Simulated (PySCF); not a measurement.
Ranking problems on computed properties.

Each SMILES stands for a single optimised conformer of the isolated species, non-relativistic unless stated; the electronic structure was computed with PySCF and density fitting.

Dipoles, sizes and rotational constants follow the conformer. The torsions of the flexible species, by atom-mapped SMILES:
- `[CH3:1][CH2:2][C@@H:3]([CH3:4])[CH2:5][CH:6]1[CH2:7][CH2:8]1`: C1–C2–C3–C4 71°, C2–C3–C5–C6 75°, C3–C5–C6–C7 150°
- `[O:1]=[S:2](=[O:3])([O-:4])[c:5]1[cH:6][cH:7][cH:8][s:9]1`: O1–S2–C5–C6 120°
- `[CH2:1]=[CH:2][CH2:3][c:4]1[cH:5][cH:6][s:7][c:8]1[S-:9]`: C1–C2–C3–C4 118°, C2–C3–C4–C5 -65°
- `[CH3:1][C:2]([CH3:3])=[C:4]([CH3:5])[CH:6]([CH3:7])[CH3:8]`: C2–C4–C6–C7 104°
- `[CH3:1][C:2](=[O:3])/[C:4](=[CH:5]/[O:6][SiH3:7])[C@@H:8]([CH3:9])[Cl:10]`: C1–C2–C4–C5 -3°, C4–C5–O6–Si7 -157°, C2–C4–C8–C9 117°
- `[CH2:1]=[CH:2][P@@:3](=[O:4])([CH2:5][CH3:6])[CH2:7][OH:8]`: C1–C2–P3–O4 -1°, C2–P3–C5–C6 -74°, C2–P3–C7–O8 175°, H–O8–C7–P3 -47°

The conformers of `CCC1(C(=O)Cl)CCCC1`, `CO[C@@H]1CCC[P@H]1=O`, `CC1(C)CCCCC1` and `C=CN1[SiH2]CCC1=O` aren't listed.

Question: Rank by smallest rotational constant, lowest first (GFN2-xTB).
A. `C(C)(=C(C)C(C)C)C`
B. `C=CCc1ccsc1[S-]`
C. `O=C(/C([C@@H](C)Cl)=C/O[SiH3])C`
D. `CC[C@@H](C)CC1CC1`
E. `O=S(=O)([O-])C1=CC=CS1`
F. `C=C[P@@](=O)(CC)CO`

Answer: C (0.507 GHz), B (0.623 GHz), E (0.812 GHz), D (0.914 GHz), F (1.081 GHz), A (1.156 GHz).

Question: By how much do the two ends of that ranking differ?

Answer: By 0.649 GHz, between `CC(C)=C(C)C(C)C` and `CC(=O)/C(=C/O[SiH3])[C@@H](C)Cl`.

Question: Rank by HOMO–LUMO gap, highest first (PBE0/pcSseg-1 at GFN2-xTB geometries).
A. `CC[C@@H](C)CC1CC1`
B. `CCC1(C(=O)Cl)CCCC1`
C. `C1CCCCC1(C)C`
D. `CC(C)=C(C)C(C)C`
E. `CO[C@@H]1CCC[P@H]1=O`
F. `C=C[P@@](=O)(CC)CO`
G. `CC(=O)/C(=C/O[SiH3])[C@@H](C)Cl`

Answer: C (9.53 eV), A (9.38 eV), E (7.96 eV), B (7.42 eV), D (7.11 eV), F (6.57 eV), G (5.77 eV).

Question: By how much do the two ends of that ranking differ?

Answer: By 3.76 eV, between `CC1(C)CCCCC1` and `CC(=O)/C(=C/O[SiH3])[C@@H](C)Cl`.

Question: Rank by HOMO energy, lowest first (PBE0/pcSseg-1 at GFN2-xTB geometries).
A. `C=CN1[SiH2]CCC1=O`
B. `CC[C@@H](C)CC1CC1`
C. `CC(C)=C(C)C(C)C`
D. `C(=C(\C(=O)C)[C@@H](C)Cl)/O[SiH3]`
E. `CO[C@@H]1CCC[P@H]1=O`
F. `CC1(C)CCCCC1`
G. `CCC1(C(=O)Cl)CCCC1`

Answer: G (-8.26 eV), F (-8.15 eV), B (-7.81 eV), D (-7.27 eV), E (-7.04 eV), A (-6.77 eV), C (-6.22 eV).

Question: By how much do the two ends of that ranking differ?

Answer: By 2.04 eV, between `CC(C)=C(C)C(C)C` and `CCC1(C(=O)Cl)CCCC1`.

Time and hardware: 10 timed runs behind this (PBE0/pcSseg-1 NMR shielding; inputs of 12 to 24 atoms) needed 25 s to 2.8 min of wall time each (median 81 s), on one thread of Arm Neoverse V1 or Intel Xeon at 2.5 GHz (where recorded). Some hosts were shared, so the times are rough.
